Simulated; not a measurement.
A set of 12 reactions (group exchange), with CCSD(T)/CBS values in kJ/mol:

```csv
reaction,ΔE
`O[CH2][SnH3]` + `CC1=CO1` → `[SnH3][C]1=CO1` + `CCO`,-38.3
`CNB(N)O` + `CNCN` → `NCB(N)O` + `CNNC`,173.9
`CN([SiH2]F)[SiH2]F` + `[CH2]1[S][SnH2]1` → `F[SiH2][SnH]1[CH2][S]1` + `CN[SiH2]F`,42.1
`[SiH3]I` + `CBNC` → `CNB(C)[SiH3]` + HI,104.4
`[F][SbH][AlH2]` + `F/C=C/Cl` → `[AlH2]/[CH]=C/Cl` + `[F][SbH][F]`,-126.8
`[SiH3][SiH2]S` + `C=C=C` → `C=C=C[SiH2][SiH3]` + H₂S,42.8
`C=C([SiH3])C[SiH3]` + `ClC1=C(Br)C1` → `[SiH3]C1=C(Br)C1` + `C=C([SiH3])CCl`,-38.3
`N[SiH2][SeH]` + `[OH][AlH2]` → `[OH][AlH][SiH2][SeH]` + NH₃,43.3
`B[SiH2]C(=N)O` + `COCF` → `B[SiH2]F` + `COCC(=N)O`,-188.3
`Cl[SiH2][SeH]` + `C=NC` → `C/N=C/[SeH]` + `[SiH3]Cl`,88.3
`B[Se]C=C` + `O[SiH3]` → `C=C[Se][SiH2]O` + BH₃,34.1
`FCC(CF)C(F)F` + `F/C=C/F` → `F/C=C(\F)C(F)F` + `FCCCF`,2.6
```

Isolated molecules relaxed with PBE0-D4/def2-TZVP; ΔE leaves out vibrations. CCSD(T)/CBS adds triple-zeta CCSD(T) − MP2 to the extrapolated MP2 energy (def2 sets, frozen cores). This one scheme is used for every species. Double bonds are as drawn, so ΔE can hold a change between cis and trans. DFT in def2-TZVPP. Elements past krypton have def2 core potentials. For Br, I, Sb, Se, Sn outer-core shells are correlated without core-valence functions, which leaves a few kJ/mol of doubt a bond. Scalar relativity is left out up to krypton. One conformer a species, not always the lowest.

(1) Give the mean, mean absolute and largest difference (level minus CCSD(T)/CBS, kJ/mol) for: PBE-D4, r2SCAN-D4, PBE0-D4, ωB97X-V, ωB97M-V, PBE, r2SCAN, HF/def2-TZVPP, SCS-MP2/def2-TZVPP, HF/def2-QZVPP, MP2/def2-QZVPP, SCS-MP2/def2-QZVPP, MP2/CBS(def2), CCSD/CBS(def2). (An estimate is asked.)

The largest T1 diagnostic in the set is 0.029, for `CC1=CO1` (customary mark 0.02).

CCSD(T)/CBS is a level of theory with its own doubt, and the functionals carry their triple-zeta basis error, so these figures describe this set and don't rank the functionals.

Answers

(1) Computed: 
```
             level  mean  mean absolute  largest
            PBE-D4  -0.6           12.9     21.6
         r2SCAN-D4   0.5            5.3     12.2
           PBE0-D4   0.8            8.5     20.3
           ωB97X-V   1.1            4.4      9.8
           ωB97M-V   2.1            4.0     11.1
               PBE   0.1           13.4     22.4
            r2SCAN   0.8            5.5     12.2
     HF/def2-TZVPP   5.3           10.0     20.8
SCS-MP2/def2-TZVPP   0.2            4.3     10.7
     HF/def2-QZVPP   4.7            9.9     22.5
    MP2/def2-QZVPP  -0.3            5.1    -11.4
SCS-MP2/def2-QZVPP  -0.2            5.0     11.5
     MP2/CBS(def2)  -0.2            5.1    -12.3
    CCSD/CBS(def2)   0.9            2.0     -3.2
```

Wall times of runs on species here (2 to 15 atoms): PBE-D4/def2-TZVPP single point (48 runs), 0.2 to 13 s each on 2 to 4 threads, plus one NVIDIA H100 GPU for 2 of the runs; B97M-V/def2-TZVPP single point (39 runs), 0.55 to 17 s each on 2 to 4 threads, plus one NVIDIA H100 GPU for one of the runs; MP2/def2-QZVPP single point (40 runs), 4.3 to 48 s each on 2 to 4 threads, plus one NVIDIA H100 GPU for 2 of the runs; PBE0-D4/def2-TZVP vibrational analysis (39 runs), 2.9 s to 4.7 min each on 2 to 4 threads, plus one NVIDIA H100 GPU for one of the runs. They ran on various AMD EPYC, Arm Neoverse and Intel Xeon processors (where recorded). Some hosts and some GPUs were shared with other jobs. The program was a development build.
